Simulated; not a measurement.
Linear SiCN⁻, relaxed as a restricted closed-shell singlet. With two electrons in a degenerate π pair, the anion is expected to have a triplet ground state, which this run does not try.

Input (B3LYP-D3(BJ)/def2-TZVP):

Input:
```yaml
crystal:
  periodic: [false, false, false]
  atoms:
    - {symbol: Si, position_ang: [1.49998765, 0.46525336, 0.00127246]}
    - {symbol: C, position_ang: [-0.19490681, -0.06814096, -0.00154255]}
    - {symbol: N, position_ang: [-1.33123551, -0.42575197, -0.00345356]}
basis:
  gaussian:
    orbitals: def2-TZVP
hamiltonian:
  xc: b3lyp
  dispersion: d3bj
total_charge: -1
relax: {f_tol: 0.002, max_steps: 150}
```

Output:

```
Functional definition: B3LYP
integrals: 0.02 GiB planned
596 factors; their error is unknown
mean field: 0.24 GiB planned
mean field evaluation 1: about -10404.0228 eV, gradient 1.2e1 eV
mean field evaluation 2: about -10404.0608 eV, gradient 1.2e1 eV
mean field evaluation 4: about -10404.3609 eV, gradient 1.7e0 eV
mean field evaluation 8: about -10404.4005 eV, gradient 1.7e-2 eV
mean field evaluation 16: about -10404.4005 eV, gradient 4.2e-5 eV
mean field evaluation 32: about -10404.4005 eV, gradient 1.0e-3 eV
mean field evaluation 64: about -10404.4003 eV, gradient 1.3e-1 eV
mean field evaluation 96: about -10404.4005 eV, gradient 6.7e-2 eV
mean field -10404.40047697 eV, -382.3546651725 hartree, gradient 2.8e-10 eV, S^2 0.000000; 5 other end points of the search recorded, 0 dependent functions left out
the calculation of the forces begins
reference -10404.40065621 eV, -382.3546717596 hartree; 14, 14 occupied and 85, 85 virtual orbitals, 596 factors
relax step   1: F+E_penalty+E_count = -10404.51148994 eV  Δ(F+E_penalty+E_count) = +0.000e0 eV  max|allowed force component| = 2.210e0 eV/Å  Δτ_max = 0.0000 Å  (509 SCF iters, accepted)
these checks for a lower state are left out or cut short: starts, cluster_reference, orbital_swaps, neighbouring_geometries, increment
integrals: 0.02 GiB planned
596 factors; their error is unknown
mean field: 0.24 GiB planned
mean field evaluation 128: about -10404.4363 eV, gradient 1.0e-7 eV
mean field -10404.43628176 eV, -382.3559809745 hartree, gradient 9.9e-11 eV, S^2 0.000000; 0 other end points of the search recorded, 0 dependent functions left out
the calculation of the forces begins
reference -10404.43646111 eV, -382.3559875653 hartree; 14, 14 occupied and 85, 85 virtual orbitals, 596 factors
relax step   2: F+E_penalty+E_count = -10404.54697437 eV  Δ(F+E_penalty+E_count) = -3.548e-2 eV  max|allowed force component| = 1.044e0 eV/Å  Δτ_max = 0.0154 Å  (109 SCF iters, accepted)
these checks for a lower state are left out or cut short: starts, cluster_reference, orbital_swaps, neighbouring_geometries, increment
integrals: 0.02 GiB planned
596 factors; their error is unknown
mean field: 0.24 GiB planned
mean field -10404.45702455 eV, -382.3567432580 hartree, gradient 2.1e-10 eV, S^2 0.000000; 0 other end points of the search recorded, 0 dependent functions left out
the calculation of the forces begins
reference -10404.45720398 eV, -382.3567498520 hartree; 14, 14 occupied and 85, 85 virtual orbitals, 596 factors
relax step   3: F+E_penalty+E_count = -10404.56695816 eV  Δ(F+E_penalty+E_count) = -1.998e-2 eV  max|allowed force component| = 2.026e-1 eV/Å  Δτ_max = 0.0296 Å  (108 SCF iters, accepted)
these checks for a lower state are left out or cut short: starts, cluster_reference, orbital_swaps, neighbouring_geometries, increment
integrals: 0.02 GiB planned
596 factors; their error is unknown
mean field: 0.24 GiB planned
mean field evaluation 160: about -10404.4573 eV, gradient 2.8e-5 eV
mean field -10404.45728531 eV, -382.3567528407 hartree, gradient 2.0e-10 eV, S^2 0.000000; 0 other end points of the search recorded, 0 dependent functions left out
the calculation of the forces begins
reference -10404.45746475 eV, -382.3567594351 hartree; 14, 14 occupied and 85, 85 virtual orbitals, 596 factors
relax step   4: F+E_penalty+E_count = -10404.56719236 eV  Δ(F+E_penalty+E_count) = -2.342e-4 eV  max|allowed force component| = 4.769e-2 eV/Å  Δτ_max = 0.0020 Å  (107 SCF iters, accepted)
these checks for a lower state are left out or cut short: starts, cluster_reference, orbital_swaps, neighbouring_geometries, increment
integrals: 0.02 GiB planned
596 factors; their error is unknown
mean field: 0.24 GiB planned
mean field -10404.45731159 eV, -382.3567538064 hartree, gradient 2.4e-10 eV, S^2 0.000000; 0 other end points of the search recorded, 0 dependent functions left out
the calculation of the forces begins
reference -10404.45749103 eV, -382.3567604008 hartree; 14, 14 occupied and 85, 85 virtual orbitals, 596 factors
relax step   5: F+E_penalty+E_count = -10404.56720517 eV  Δ(F+E_penalty+E_count) = -1.282e-5 eV  max|allowed force component| = 1.142e-3 eV/Å  Δτ_max = 0.0004 Å  (129 SCF iters, accepted)
integrals: 0.02 GiB planned
596 factors; their error is unknown
mean field: 0.24 GiB planned
mean field evaluation 192: about -10404.4245 eV, gradient 1.9e-1 eV
mean field evaluation 224: about -10404.4573 eV, gradient 8.9e-4 eV
mean field evaluation 256: about -10404.4573 eV, gradient 2.0e-5 eV
mean field evaluation 288: about -10404.4573 eV, gradient 9.5e-3 eV
mean field -10404.45731159 eV, -382.3567538064 hartree, gradient 2.9e-10 eV, S^2 0.000000; 6 other end points of the search recorded, 0 dependent functions left out
the calculation of the forces begins
reference -10404.45749103 eV, -382.3567604008 hartree; 14, 14 occupied and 85, 85 virtual orbitals, 596 factors
Total energy: -10404.56738461 eV, -382.3607989155 hartree
Atom 0 at     1.544858     0.479374     0.001349 Å, force    -0.000578    -0.000183     0.000005 eV/Å
Atom 1 at    -0.224516    -0.077458    -0.001597 Å, force    -0.000564    -0.000174    -0.000016 eV/Å
Atom 2 at    -1.346496    -0.430555    -0.003476 Å, force     0.001142     0.000357     0.000011 eV/Å
Dipole moment:     0.060275     0.018969     0.000102 e Å
```
